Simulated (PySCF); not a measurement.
Metal series M(amd)2, each in one or more spin states. Gas-phase values, no solvent. One relaxed conformer stands for each flexible species; it need not be the lowest. Multiplicities are imposed; where one is given, others were not computed.

All values below come from B3LYP-D3(BJ)/def2-TZVP // PBE-D3(BJ)/def2-SVP in PySCF. B3LYP has the VWN-RPA correlation part, as in Gaussian. 

| species | spin population on the central atom (Mulliken) | charge on the central atom (meta-Löwdin) (e) | coordination number | highest occupied spin orbital (eV) |
|---|---|---|---|---|
| M = Mn, multiplicity 4 ([Mn(formamidinato)2] (excited quartet)) | 3.09 | 0.91 | 6 | -4.04 |
| M = Mn, multiplicity 6 ([Mn(formamidinato)2] (lower sextet)) | 4.86 | ? | ? | -5.80 |
| M = Fe, multiplicity 3 ([Fe(formamidinato)2] (triplet; the order of the spin states depends on the level)) | ? | 0.84 | 6 | -5.11 |
| M = Fe, multiplicity 5 | ? | 1.10 | ? | -5.18 |
| M = Co, multiplicity 2 ([Co(formamidinato)2] (doublet; the order of the spin states depends on the level)) | 0.99 | 0.81 | ? | -5.27 |
| M = Ni, multiplicity 3 | 1.60 | 1.00 | 6 | -5.80 |

**Question.** Fill in the missing entries.

**Answer.** 
- M = Mn, multiplicity 6 ([Mn(formamidinato)2] (lower sextet)), charge on the central atom (meta-Löwdin) (e): 1.18
- M = Mn, multiplicity 6 ([Mn(formamidinato)2] (lower sextet)), coordination number: 6
- M = Fe, multiplicity 3 ([Fe(formamidinato)2] (triplet; the order of the spin states depends on the level)), spin population on the central atom (Mulliken): 2.04
- M = Fe, multiplicity 5, spin population on the central atom (Mulliken): 3.75
- M = Fe, multiplicity 5, coordination number: 6
- M = Co, multiplicity 2 ([Co(formamidinato)2] (doublet; the order of the spin states depends on the level)), coordination number: 6
